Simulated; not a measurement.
`N=C[CH2][SnH3]` + `N=CF` → `N=CN=CF` + `[CH3][SnH3]`  (substitution at a C–C bond)

Calculated with an electronic-structure code (gas phase, PBE0-D4/def2-TZVP geometries, no zero-point term in ΔE). CBS: MP2 limit from def2 TZ/QZ plus the TZ coupled-cluster correction, frozen cores. This one scheme is used for every species. Functionals use def2-TZVPP. B3LYP here is the variant with VWN-RPA as its local correlation; programs differ in this. Elements past krypton have def2 core potentials. For Sn outer-core shells are correlated without core-valence functions, which leaves a few kJ/mol of doubt a bond. One conformer a species, not always the lowest.

`N=C[CH2][SnH3]`:

Cartesian coordinates in Å:
```
N -1.698 0.742 -1.215
C -1.203 -0.211 -0.540
C 0.223 -0.581 -0.633
Sn 1.322 0.298 1.014
H -2.686 0.863 -1.001
H -1.797 -0.802 0.172
H 0.368 -1.660 -0.563
H 0.665 -0.199 -1.554
H 0.542 -0.105 2.480
H 1.356 1.990 0.820
H 2.908 -0.335 1.020
```

`N=CF`:

Z-matrix (Å, degrees):
```
C
N 1 1.242
F 1 1.328 2 120.0
H 1 1.092 2 129.8 3 -180.0
H 2 1.016 1 110.6 3 -180.0
```

`N=CN=CF`:

Cartesian coordinates in Å:
```
N -1.800 0.655 0.764
C -0.779 0.473 0.048
N 0.268 -0.388 0.423
C 1.244 -0.579 -0.331
F 1.411 -0.021 -1.534
H -1.725 0.091 1.613
H -0.694 1.003 -0.901
H 2.075 -1.233 -0.083
```

`[CH3][SnH3]`:

Cartesian coordinates in Å:
```
C 0.927 -0.488 0.475
Sn -0.797 0.420 -0.408
H 0.827 -1.573 0.457
H 1.033 -0.159 1.509
H 1.822 -0.206 -0.080
H -0.970 -0.099 -2.027
H -2.202 -0.015 0.464
H -0.640 2.122 -0.388
```

Task: Is it downhill or uphill in electronic energy at CCSD(T)/CBS, and by how much? (Best estimate.)

Result: the program gave: Uphill: ΔE = +7.5 kJ/mol.

Task: What do these levels give: PBE-D4, PBE0-D4, PBE, B3LYP, SCS-MP2/def2-QZVPP, HF/CBS(def2)? (Best estimate.)

Result: The calculation gave: PBE-D4 0.0, PBE0-D4 2.4, PBE -2.1, B3LYP -2.1, SCS-MP2/def2-QZVPP 7.7, HF/CBS(def2) 2.0 kJ/mol.

Largest T1 diagnostic among the species: 0.014.

In def2-TZVPP, CCSD(T) changes the Hartree–Fock value by +3.7 kJ/mol (the triples alone add −1.4 kJ/mol) and MP2 changes it by +6.6 kJ/mol. The D4 term adds +3.5 kJ/mol with B3LYP and +2.0 kJ/mol with PBE0; it sums over pairs of atoms, weighted by their polarisabilities, and B3LYP, whose exchange is more repulsive, gets the larger term.

Wall-clock times of runs on species here (5 to 11 atoms): PBE-D4/def2-TZVPP single point (4 runs), 0.8 to 2.6 s each on 2 to 4 threads; PBE0-D4/def2-TZVPP single point (4 runs), 0.75 to 2.8 s each on 2 to 4 threads; PBE0-D4/def2-TZVP relaxation (4 runs), 4.8 to 25 s each on 2 to 4 threads; PBE0-D4/def2-TZVP vibrational analysis (3 runs), 18 s to 1.8 min each on 2 threads; CCSD(T)/def2-TZVPP single point (4 runs), 5.5 s to 2.7 min each on 2 to 4 threads; CCSD(T)/def2-QZVPP single point, 5.7 min on 2 threads. They ran on Arm Neoverse V1 or Arm Neoverse V2 (where recorded). Some hosts were shared, and the program was a development build.
